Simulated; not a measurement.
A set of 12 reactions (ligand exchange), with CCSD(T)/CBS values in kJ/mol:

```
                                                                        reaction      ΔE
          `F[CH]1[CH2][Al]1[SiH3]` + `NC=O` → `O=CN[SiH3]` + `F[CH]1[CH2][AlH]1`   -34.7
`[SiH3]CC(Cl)Cl` + `[NH2][Al]([OH])[F]` → `[NH2][Al]([F])[O][SiH3]` + `CC(Cl)Cl`  -122.2
                           `OB/C=[N]/[GeH3]` + `N#CO` → `N#COBO` + `C=[N][GeH3]`  -119.0
                     `C=C[Si](Cl)(Cl)Cl` + `C=CS` → `C=CS[Si](Cl)(Cl)Cl` + `C=C`   -40.6
`CN(C)B[SiH3]` + `[NH2][Al]([NH2])[OH]` → `[NH2][Al]([NH2])[O][SiH3]` + `BN(C)C`  -129.9
                `C[O][MgH]` + `[SiH3]N[SiH3]` → `[MgH][N]([SiH3])[SiH3]` + CH₃OH    20.2
               `[OH][Al]([Cl])[O][SiH3]` + HBr → `[OH][Al]([Br])[O][SiH3]` + HCl    -1.0
                                      `CC[SiH2][SeH]` + H₂S → `CC[SiH2]S` + H₂Se     8.1
                   `[SiH3]N[SiH2]O[SiH3]` + `BN` → `BN[SiH3]` + `O[SiH2]N[SiH3]`    67.4
                                 `C[Se]CC#N` + `[AsH3]` → `C[Se][AsH2]` + `CC#N`   -80.9
                                             `CNB(F)S` + H–F → `FB(F)S` + CH₃NH₂   -17.9
        `[BH2][AlH][O][SiH3]` + `OB(Cl)CF` → `FCB(Cl)O[SiH3]` + `[BH2][AlH][OH]`     7.2
```

Program: an electronic-structure code. Geometries: PBE0-D4/def2-TZVP. ΔE: electronic, gas phase. CCSD(T)/CBS is the MP2 limit (def2-TZVPP, def2-QZVPP) plus CCSD(T) − MP2 in def2-TZVPP, frozen cores. This one scheme is used for every species. Functionals use def2-TZVPP. B3LYP here is the variant with VWN-RPA as its local correlation; programs differ in this. For As, Br, Ge, Mg, Se outer-core shells are correlated without core-valence functions, which leaves a few kJ/mol of doubt a bond. Scalar relativity is left out up to krypton. One conformer a species, not always the lowest.

(1) Give the mean, mean absolute and largest difference (level minus CCSD(T)/CBS, kJ/mol) for: PBE-D4, PBE0-D4, B3LYP-D4, ωB97X-V, r2SCAN, B3LYP, HF/def2-TZVPP, MP2/def2-TZVPP, SCS-MP2/def2-TZVPP, CCSD(T)/def2-TZVPP, HF/def2-QZVPP, SCS-MP2/def2-QZVPP, HF/CBS(def2), MP2/CBS(def2). (Best estimate.)

The largest T1 diagnostic in the set is 0.016, for `NC=O` (customary mark 0.02).

CCSD(T)/CBS is a level of theory with its own doubt, and the functionals carry their triple-zeta basis error, so these figures describe this set and don't rank the functionals.

Answers

(1) Computed: 
```
             level  mean  mean absolute  largest
            PBE-D4   4.9            7.3     24.8
           PBE0-D4   2.9            4.6     18.9
          B3LYP-D4   0.0            3.7      7.7
           ωB97X-V   0.5            2.6     -7.3
            r2SCAN   0.3            4.1     11.7
             B3LYP  -0.3            7.2     13.9
     HF/def2-TZVPP  -7.4           14.9    -37.4
    MP2/def2-TZVPP  -1.3            2.1     -7.1
SCS-MP2/def2-TZVPP  -2.2            4.4    -12.9
CCSD(T)/def2-TZVPP   0.2            2.0      4.9
     HF/def2-QZVPP  -7.7           15.8    -39.6
SCS-MP2/def2-QZVPP  -2.4            4.0    -13.1
      HF/CBS(def2)  -7.8           15.9    -40.0
     MP2/CBS(def2)  -1.4            2.9     -8.3
```

Wall-clock times of runs on species here (2 to 15 atoms): PBE-D4/def2-TZVPP single point (48 runs), 0.2 to 6.5 s each on 2 to 4 threads, plus one NVIDIA H100 GPU for 2 of the runs; B3LYP-D4/def2-TZVPP single point (48 runs), 0.25 to 9.5 s each on 2 to 4 threads, plus one NVIDIA H100 GPU for 2 of the runs; wB97X-V/def2-TZVPP single point (48 runs), 0.4 to 17 s each on 2 to 4 threads, plus one NVIDIA H100 GPU for 2 of the runs; MP2/def2-QZVPP single point (32 runs), 4.9 to 55 s each on 2 to 4 threads, plus one NVIDIA H100 GPU for 2 of the runs; PBE0-D4/def2-TZVP relaxation (48 runs), 0.6 s to 4 min each on 2 to 4 threads, plus one NVIDIA H100 GPU for 2 of the runs; PBE0-D4/def2-TZVP vibrational analysis (37 runs), 1.2 s to 5 min each on 2 to 4 threads. They ran on various AMD EPYC, Arm Neoverse and Intel Xeon processors (where recorded). Some hosts and some GPUs were shared, and the program was a development build.
